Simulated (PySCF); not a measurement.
Lr⁶⁴⁺: ionisation energy

Lr⁶⁴⁺ [Kr] 4d3 (4F) → Lr⁶⁵⁺ [Kr] 4d2 (3F), as a difference of total energies. All numbers are calculated (PySCF 2.14, the spin-free X2C one-electron Hamiltonian (Gaussian nucleus), in an even-tempered Gaussian basis (18 s from 10 bohr⁻², ratio 2.5; 14 p from 14 bohr⁻², ratio 2.5; 8 d from 14 bohr⁻², ratio 2.5; 4 f from 57 bohr⁻², ratio 2.7; 3 g from 86 bohr⁻², ratio 2.7)). The calculations carry no spin-orbit coupling.

| method | ionisation energy (eV) |
| --- | --- |
| UHF | 4395.3 |
| PBEsol | 4396.6 |
| r2SCANh | 4397.5 |

Spin-orbit coupling is strong in these open shells (close to jj coupling). The scalar numbers leave it out and a first-order estimate fails, so it can dominate the gap to the real levels.

Breit and QED terms and the two-electron picture change are absent.

For comparison: 4448 ± 24 eV (theoretical estimate listed by NIST; NIST Atomic Spectra Database, ionization energies).
